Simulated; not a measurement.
Rf III, 102 electrons, occupied as [Rn] 5f14 7s2.

Calculated with a radial shooting solver on a logarithmic mesh with Libxc functionals: scalar-relativistic Kohn-Sham, PBEsol, spin-unpolarised, spherical densities, finite nucleus; Fermi nuclear charge, rms radius 5.95 fm (estimated from 0.836 A^(1/3) + 0.57 fm).

Energy parts (eV):
part                       energy
total                 -1046317.44
kinetic                1308441.02
electron-nucleus      -2718767.93
Hartree                 379884.77
exchange-correlation    -15875.31

Orbitals (lengths in bohr, moments of r in powers of bohr; r(90%) holds 90 % of the orbital's charge):
| orbital | occ. | eigenvalue (eV) | <r^2> | r(90%) | <r^4> |
|---|---|---|---|---|---|
| 1s | 2 | -157615.3 | 0.0001812 | 0.0212 | 9.873e-08 |
| 2s | 2 | -30988.73 | 0.002661 | 0.0742 | 0.00001263 |
| 2p | 6 | -24427.82 | 0.002577 | 0.0752 | 0.00001338 |
| 3s | 2 | -8134.353 | 0.01714 | 0.180 | 0.0004451 |
| 3p | 6 | -6361.318 | 0.01950 | 0.194 | 0.0005951 |
| 3d | 10 | -5108.005 | 0.01646 | 0.184 | 0.0004698 |
| 4s | 2 | -2229.903 | 0.07721 | 0.374 | 0.008493 |
| 4p | 6 | -1653.950 | 0.09391 | 0.414 | 0.01276 |
| 4d | 10 | -1176.364 | 0.1013 | 0.437 | 0.01557 |
| 4f | 14 | -705.9218 | 0.09407 | 0.436 | 0.01513 |
| 5s | 2 | -542.4757 | 0.3083 | 0.739 | 0.1324 |
| 5p | 6 | -355.1969 | 0.4037 | 0.851 | 0.2311 |
| 5d | 10 | -188.2799 | 0.5376 | 0.997 | 0.4318 |
| 6s | 2 | -96.1387 | 1.447 | 1.62 | 2.997 |
| 6p | 6 | -52.0098 | 2.333 | 2.08 | 8.115 |
| 5f | 14 | -36.3508 | 1.052 | 1.47 | 2.169 |
| 7s | 2 | -20.3647 | 8.854 | 4.02 | 112.8 |

The highest occupied level is 7s at -20.365 eV. The electron density at the nucleus is 1.948e+07 e/bohr^3 (large components only). For comparison, the ionisation energy in NIST's Atomic Spectra Database is 23.84 eV (theoretical). In exact Kohn-Sham theory the highest level is minus the ionisation energy, but local and semilocal functionals leave it too shallow, through self-interaction and a potential that decays too fast; potentials with the right tail come closer.

Beside tabulated values, note that scalar-relativistic runs lack spin-orbit coupling.

The run behind this took 0.25 s of wall time on one thread (processor not recorded).
